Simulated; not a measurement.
All-electron atom: U3+ in [Rn] 5f3.

All-electron calculation, scalar-relativistic Kohn-Sham, revPBE, spin-polarised, spherical densities, finite nucleus; open shells are filled with parallel spins first (spin-orbit coupling, left out, can overturn this in heavy ions); Fermi nuclear charge, rms radius 5.8571 fm. Program: a radial shooting solver on a logarithmic mesh with Libxc functionals.

Energy parts (eV):
part                       energy
total                  -760846.96
kinetic                 893531.07
electron-nucleus      -1922796.27
Hartree                 281251.58
exchange-correlation    -12833.35

Orbitals (lengths in bohr, moments of r in powers of bohr; <r^-3> diverges for s and p1/2):
[
 {"orbital": "1s up", "occ.": "1", "eigenvalue (eV)": "-115944.6", "<r^-3>": "-"},
 {"orbital": "1s down", "occ.": "1", "eigenvalue (eV)": "-115944.6", "<r^-3>": "-"},
 {"orbital": "2s up", "occ.": "1", "eigenvalue (eV)": "-21700.33", "<r^-3>": "-"},
 {"orbital": "2s down", "occ.": "1", "eigenvalue (eV)": "-21700.33", "<r^-3>": "-"},
 {"orbital": "2p up", "occ.": "3", "eigenvalue (eV)": "-18045.81", "<r^-3>": "47490"},
 {"orbital": "2p down", "occ.": "3", "eigenvalue (eV)": "-18045.81", "<r^-3>": "47490"},
 {"orbital": "3s up", "occ.": "1", "eigenvalue (eV)": "-5496.413", "<r^-3>": "-"},
 {"orbital": "3s down", "occ.": "1", "eigenvalue (eV)": "-5496.147", "<r^-3>": "-"},
 {"orbital": "3p up", "occ.": "3", "eigenvalue (eV)": "-4481.189", "<r^-3>": "11520"},
 {"orbital": "3p down", "occ.": "3", "eigenvalue (eV)": "-4480.913", "<r^-3>": "11520"},
 {"orbital": "3d up", "occ.": "5", "eigenvalue (eV)": "-3597.123", "<r^-3>": "1281"},
 {"orbital": "3d down", "occ.": "5", "eigenvalue (eV)": "-3596.910", "<r^-3>": "1281"},
 {"orbital": "4s up", "occ.": "1", "eigenvalue (eV)": "-1417.463", "<r^-3>": "-"},
 {"orbital": "4s down", "occ.": "1", "eigenvalue (eV)": "-1417.291", "<r^-3>": "-"},
 {"orbital": "4p up", "occ.": "3", "eigenvalue (eV)": "-1085.585", "<r^-3>": "3027"},
 {"orbital": "4p down", "occ.": "3", "eigenvalue (eV)": "-1085.444", "<r^-3>": "3026"},
 {"orbital": "4d up", "occ.": "5", "eigenvalue (eV)": "-750.5129", "<r^-3>": "306.7"},
 {"orbital": "4d down", "occ.": "5", "eigenvalue (eV)": "-750.3606", "<r^-3>": "306.6"},
 {"orbital": "4f up", "occ.": "7", "eigenvalue (eV)": "-395.3942", "<r^-3>": "68.45"},
 {"orbital": "4f down", "occ.": "7", "eigenvalue (eV)": "-395.1434", "<r^-3>": "68.44"},
 {"orbital": "5s up", "occ.": "1", "eigenvalue (eV)": "-332.6169", "<r^-3>": "-"},
 {"orbital": "5s down", "occ.": "1", "eigenvalue (eV)": "-331.7367", "<r^-3>": "-"},
 {"orbital": "5p up", "occ.": "3", "eigenvalue (eV)": "-230.2680", "<r^-3>": "711.6"},
 {"orbital": "5p down", "occ.": "3", "eigenvalue (eV)": "-229.0596", "<r^-3>": "715.8"},
 {"orbital": "5d up", "occ.": "5", "eigenvalue (eV)": "-122.2210", "<r^-3>": "58.52"},
 {"orbital": "5d down", "occ.": "5", "eigenvalue (eV)": "-120.6394", "<r^-3>": "59.02"},
 {"orbital": "5f up", "occ.": "3", "eigenvalue (eV)": "-26.4005", "<r^-3>": "5.727"},
 {"orbital": "5f down", "occ.": "0", "eigenvalue (eV)": "-24.6867", "<r^-3>": "5.643"},
 {"orbital": "6s up", "occ.": "1", "eigenvalue (eV)": "-71.0810", "<r^-3>": "-"},
 {"orbital": "6s down", "occ.": "1", "eigenvalue (eV)": "-69.3028", "<r^-3>": "-"},
 {"orbital": "6p up", "occ.": "3", "eigenvalue (eV)": "-46.0765", "<r^-3>": "120.1"},
 {"orbital": "6p down", "occ.": "3", "eigenvalue (eV)": "-44.6694", "<r^-3>": "116.6"}
]

The highest occupied level is 5f up at -26.400 eV. The density falls to 0.001 e/bohr^3 at r = 3.59 bohr.

Run time: the calculation behind this needed 0.32 s (wall time) on one thread (processor not recorded).
